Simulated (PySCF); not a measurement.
Species: C₄H₁₃AsBF.
Cartesian coordinates in Å at the PBE0-D3(BJ)/def2-SVP level; atoms count from 1:
```
atom  x, y, z in Å
B1     2.563    0.431    0.445
As2    1.042   -0.114   -0.794
C3    -0.770   -0.080    0.002
C4    -1.095    1.369    0.356
C5    -1.788   -0.671   -0.965
C6    -0.698   -0.905    1.278
F7    -0.312   -2.192    0.990
H8     2.508   -0.409    1.332
H9     2.245    1.559    0.794
H10    3.566    0.376   -0.246
H11    0.806    0.731   -2.026
H12    1.094   -1.474   -1.446
H13   -0.328    1.816    1.007
H14   -1.179    1.990   -0.549
H15   -2.063    1.420    0.881
H16   -1.795   -0.135   -1.927
H17   -1.582   -1.734   -1.158
H18   -2.801   -0.596   -0.534
H19   -1.695   -0.936    1.755
H20    0.026   -0.475    1.990
```

Level: PBE0/def2-SVPD in PySCF, non-relativistic, on one gas-phase PBE0-D3(BJ)/def2-SVP geometry that isn't relaxed in the solvent. The solvent is an IEF-PCM continuum (Bondi radii, 1.10 Å for H, scaled by 1.2), and excitations are vertical TDDFT with non-equilibrium linear response and a frozen core. Specific hydrogen bonds and non-electrostatic terms are outside this model. Spin–orbit coupling is left out although an atom past zinc is present.

```json
{"run": "gas", "E − E(gas) (kcal/mol)": "0.00", "HOMO (eV)": "-8.14", "HOMO–LUMO gap (eV)": "8.16", "dipole (D)": "4.89", "lowest singlet (eV)": "7.07", "static polarisability (au)": "100.5"}
{"run": "P", "E − E(gas) (kcal/mol)": "-6.39", "HOMO (eV)": "-8.09", "HOMO–LUMO gap (eV)": "8.49", "dipole (D)": "6.33", "lowest singlet (eV)": "7.36", "static polarisability (au)": "132.4"}
{"run": "Q", "E − E(gas) (kcal/mol)": "-5.54", "HOMO (eV)": "-8.10", "HOMO–LUMO gap (eV)": "8.45", "dipole (D)": "6.13", "lowest singlet (eV)": "7.32", "static polarisability (au)": "127.3"}
```

Problem. The runs were made in chloroform and tetrahydrofuran. Which run belongs to which solvent?

Solution. P = tetrahydrofuran, Q = chloroform. The dielectric constants are 4.711 (chloroform), 7.426 (tetrahydrofuran), and the energy falls further as ε rises. The optical constants n² used for the excitations are 2.09, 1.97 in the same order. In this model the ground state sees the solvent through ε alone.

Problem. How constant is the ratio of the lowering to (ε − 1)/(2ε + 1)?

Solution. 
```tsv
solvent	(ε − 1)/(2ε + 1)	E − E(gas) (kcal/mol)	ratio (kcal/mol)	polarisation term (kcal/mol)
chloroform	0.356	-5.54	-15.6	-6.57
tetrahydrofuran	0.405	-6.39	-15.8	-7.78
```

The ratio changes by +1.3 % in size from chloroform to tetrahydrofuran. The polarisation term is half the interaction of the solute with the induced surface charges.

Timing: 3 timed runs behind this (TDDFT PBE0/def2-SVPD; inputs of 20 atoms) took 43 to 50 s of wall time each, on one thread (processor not recorded).
